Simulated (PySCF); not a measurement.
**Vertical ionisation from total energies**

System: F4Te (SMILES F[Te](F)(F)F), singlet, square-pyramidal geometry from GFN2-xTB (four equivalent F atoms; not the see-saw shape of the molecule's ground state). Level: PySCF with PBE0/STO-3G (minimal basis, all electrons, no relativity). Sums are taken with unrounded values, so a last digit can differ.

Total energies at one geometry, open shells unrestricted:

```tsv
state	E (Eh)
charge +0, multiplicity 1	-6942.02864
charge +1, multiplicity 2	-6941.75968
```

The neutral's highest filled level lies at -4.26 eV.

### Question
Work out the vertical ionisation energy and compare with the orbital energy.

### Answer
IP = E(+1) - E(0) = 0.26896 Eh × 27.2114 eV/Eh = 7.32 eV. The orbital estimate -ε(HOMO) = 4.26 eV lies 3.06 eV below this method's own energy difference; for the exact functional the two agree, and approximate functionals with little or no exact exchange put the level too high. All are values of this method in this basis, for the states on which the SCF converged; none is measured.
